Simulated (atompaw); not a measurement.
# Ta: PAW (atompaw) pseudisation with LDA (PW92), scalar-relativistic reference atom.

```json
{"Element": "Ta", "Generator": "atompaw 4.2.0.5", "Type": "PAW", "Functional": "LDA (PW92)", "Relativity": "scalar-relativistic", "Frozen core": "[Kr] 4d10 4f14", "Valence charge": "13", "Reference configuration": "5s2 5p6 5d3 6s1 6p0 (charge +1)", "Partial waves": "5s (bound): rc 1.55 bohr; 6s (bound): rc 1.65 bohr; 5p (bound): rc 1.80 bohr; 6p (bound, empty): rc 2.45 bohr; 5d (bound): rc 2.45 bohr; 5d channel at -0.05 Ry: rc 2.45 bohr", "Local potential": "bessel scheme, radius 1.95 bohr", "Core correction": "smooth core density matched at 1.60 bohr", "Augmentation charge": "sinc compensation charge, radius 2.10 bohr; PAW radius 2.45 bohr; waves and projectors: custom polynom2 7 10 vanderbiltortho"}
```

All-electron outer shells of the reference configuration (LDA (PW92), scalar-relativistic, ld1.x):

| shell | level (eV) | outermost node (bohr) | outermost maximum (bohr) |
| --- | --- | --- | --- |
| 5s | -80.49 | 0.54 | 0.98 |
| 5p | -46.86 | 0.58 | 1.13 |
| 4f | -32.23 | – | 0.44 |
| 6s | -11.91 | 1.32 | 2.64 |
| 5d | -10.76 | 0.65 | 1.58 |
| 6p | -6.78 | 1.58 | 3.44 |

Problem. Does the generator finish with these settings?

Solution. Yes, a potential is produced.

Problem. Estimate the cutoffs (Ry, on a coarse ladder) from which the occupation-weighted sum of valence levels, in a spherical-Bessel basis at the reference potential, stays within 10 and 1 mRy of its value at 400 Ry.

Solution. 25 Ry and 55 Ry.

Problem. Does the potential have ghost states?

Solution. No extra level below or beside the all-electron valence levels (s, p, d, f tested).

Problem. Is the overlap operator S = 1 + Σ q|β⟩⟨β| positive definite (Bessel basis up to 400 Ry)?

Solution. Yes: its lowest eigenvalue is 0.44 (s channel).

Time and hardware: the atompaw run behind this took 13 s on one thread (processor not recorded).
